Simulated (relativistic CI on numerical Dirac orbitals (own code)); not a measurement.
## Lr39+: computed level list

Method of calculation: Dirac-Coulomb-Breit CI, separate exchange-only KLI orbitals for each configuration, QED by a radiative potential, unscaled Slater integrals (own radial code, finite nucleus).

Configurations in the expansion (outside the closed core [Kr] 4d10): 4f14 5s2 5p2, 4f14 5s 5p3, 4f14 5s2 5p 5d, 4f14 5p4, 4f14 5s2 5d2, 4f14 5s2 5p 5f, 4f14 5s 5p2 5d, 4f14 5s2 5p 5g, 4f14 5s 5p2 5f, 4f14 5s2 5f2, 4f14 5p2 5d2, 4f12 5s2 5p4, 4f14 5p3 5d, 4f14 5s2 5d 5f, 4f13 5s2 5p3, 4f14 5s 5p2 5g, 4f14 5s 5p 5d2, 4f14 5s2 5p 6s, 4f13 5s 5p4, 4f14 5s2 5g2, 4f14 5s2 5d 6s, 4f14 5p2 5f2, 4f14 5s2 5p 6p, 4f14 5s2 5d 5g, 4f14 5p3 5f, 4f14 5s 5p 5d 5f, 4f13 5s 5p3 5d, 4f14 5p3 6s, 4f14 5s2 5f 6s, 4f13 5s2 5p 5d2, 4f14 5s 5p 5d 6s, 4f13 5s2 5p2 5d, 4f14 5s 5p2 6s, 4f14 5s2 5p 6d, 4f14 5p2 5g2, 4f14 5s2 6s2. Levels of other configurations are missing.

The lowest level is 4f14 5s2 5p2 3P_0, with 68 % of that term; Hund's rules for 4f14 5s2 5p2 give 3P with J = 0, in agreement.

| No. | Configuration | Term | J | E (10³ cm⁻¹) | % | Next component (%) | Lifetime (s) | jj configuration (%) |
| --- | --- | --- | --- | --- | --- | --- | --- | --- |
| 1 | 4f14 5s2 5p2 | 3P | 0 | 0.0 | 68 | 31 1S |  | 5p1/2^2 (100) |
| 2 | 4f14 5s2 5p2 | 3P | 1 | 1193.0 | 100 |  | 5.36e-08 | 5p1/2 5p3/2 (100) |
| 3 | 4f14 5s2 5p2 | 1D | 2 | 1219.0 | 65 | 35 3P | 2.34e-07 | 5p1/2 5p3/2 (100) |
| 4 | 4f14 5s 5p3 | 3P° | 2 | 1927.9 | 47 | 27 5S° | 2.65e-11 | 5s 5p3/2 (98) |
| 5 | 4f14 5s 5p3 | 3D° | 1 | 2021.5 | 32 | 28 1P° | 8.36e-13 | 5s 5p3/2 (96) |
| 6 | 4f14 5s2 5p 5d | 3F° | 2 | 2324.3 | 75 | 20 1D° | 2.60e-11 | 5p1/2 5d3/2 (99) |
| 7 | 4f14 5s2 5p2 | 3P | 2 | 2432.9 | 65 | 34 1D | 9.57e-09 | 5p3/2^2 (99) |
| 8 | 4f14 5s2 5p 5d | 3D° | 1 | 2434.8 | 50 | 29 1P° | 2.28e-13 | 5p1/2 5d3/2 (96) |
| 9 | 4f14 5s2 5p2 | 1S | 0 | 2490.7 | 68 | 31 3P | 9.18e-09 | 5p3/2^2 (99) |
| 10 | 4f14 5s2 5p 5d | 3P° | 2 | 2600.8 | 46 | 34 3D° | 1.47e-12 | 5p1/2 5d5/2 (97) |
| 11 | 4f14 5s2 5p 5d | 3F° | 3 | 2604.4 | 50 | 27 1F° | 1.95e-12 | 5p1/2 5d5/2 (98) |
| 12 | 4f14 5s 5p2 5d | 3D | 1 | 3065.4 | 45 | 38 5F | 1.03e-11 | 5s 5p1/2^2 5d3/2 (99) |
| 13 | 4f14 5s 5p2 5d | 3D | 2 | 3088.7 | 30 | 18 5F | 1.01e-11 | 5s 5p1/2^2 5d3/2 (97) |
| 14 | 4f14 5s 5p3 | 3D° | 2 | 3091.0 | 50 | 46 5S° | 1.85e-12 | 5s 5p1/2 5p3/2^2 (97) |
| 15 | 4f14 5s 5p3 | 3D° | 3 | 3150.7 | 97 | 2 4f14 5s2 5p 5d 3F° | 2.30e-12 | 5s 5p1/2 5p3/2^2 (97) |
| 16 | 4f14 5s 5p3 | 3P° | 0 | 3184.3 | 97 | 3 4f14 5s2 5p 5d 3P° | 1.23e-12 | 5s 5p1/2 5p3/2^2 (97) |
| 17 | 4f14 5s 5p3 | 3P° | 1 | 3236.7 | 41 | 21 3D° | 6.73e-13 | 5s 5p1/2 5p3/2^2 (96) |
| 18 | 4f14 5s 5p3 | 1D° | 2 | 3244.9 | 72 | 15 3D° | 4.83e-13 | 5s 5p1/2 5p3/2^2 (94) |
| 19 | 4f14 5s 5p3 | 3S° | 1 | 3252.3 | 34 | 25 3P° | 4.12e-13 | 5s 5p1/2 5p3/2^2 (98) |
| 20 | 4f14 5s 5p2 5d | 3D | 3 | 3327.1 | 35 | 19 5D | 1.81e-12 | 5s 5p1/2^2 5d5/2 (98) |
| 21 | 4f14 5s 5p2 5d | 3F | 2 | 3372.7 | 27 | 24 3D | 1.77e-12 | 5s 5p1/2^2 5d5/2 (96) |
| 22 | 4f14 5s2 5p 5d | 3D° | 2 | 3611.8 | 49 | 23 1D° | 2.69e-13 | 5p3/2 5d3/2 (94) |
| 23 | 4f14 5s2 5p 5d | 3P° | 0 | 3624.1 | 96 | 3 4f14 5s 5p3 3P° | 3.23e-13 | 5p3/2 5d3/2 (96) |
| 24 | 4f14 5s2 5p 5d | 3P° | 1 | 3625.6 | 56 | 36 3D° | 3.10e-13 | 5p3/2 5d3/2 (96) |
| 25 | 4f14 5s2 5p 5d | 3F° | 3 | 3625.8 | 47 | 34 1F° | 3.48e-13 | 5p3/2 5d3/2 (96) |
| 26 | 4f14 5s2 5p 5d | 3F° | 4 | 3766.8 | 99 |  | 2.07e-08 | 5p3/2 5d5/2 (99) |
| 27 | 4f14 5s2 5p 5d | 3P° | 2 | 3802.2 | 44 | 40 1D° | 2.56e-12 | 5p3/2 5d5/2 (96) |
| 28 | 4f14 5s2 5p 5d | 3D° | 3 | 3884.6 | 60 | 37 1F° | 7.38e-13 | 5p3/2 5d5/2 (96) |
| 29 | 4f14 5s2 5p 5d | 1P° | 1 | 3900.9 | 63 | 23 3P° | 1.21e-12 | 5p3/2 5d5/2 (97) |
| 30 | 4f14 5s2 5p 5f | 3G | 3 | 3960.5 | 70 | 18 1F | 1.37e-12 | 5p1/2 5f5/2 (95) |

Energies count from the lowest computed level; ° marks odd parity; lifetimes are radiative, by E1, M1, E2, M2, E3 decay to levels of this space only. Filled j subshells are mostly left out of the jj labels.

The mean weight of the leading LS term, summed over parents, in these 30 levels is 59 %, and that of the leading jj configuration (from the same eigenvectors) 97 %, so jj coupling describes them better and the LS labels are nominal.

At this charge energies of transitions that change n are usually good to better than 1 %, and those within a shell (Δn = 0) to a few per cent.

LS names give the leading component of a level, which can be under half, so a name can repeat, a term be missing and a line seem to break the LS rules.

Timing: the calculation behind this needed 6.4 s of wall time on one thread (processor not recorded).
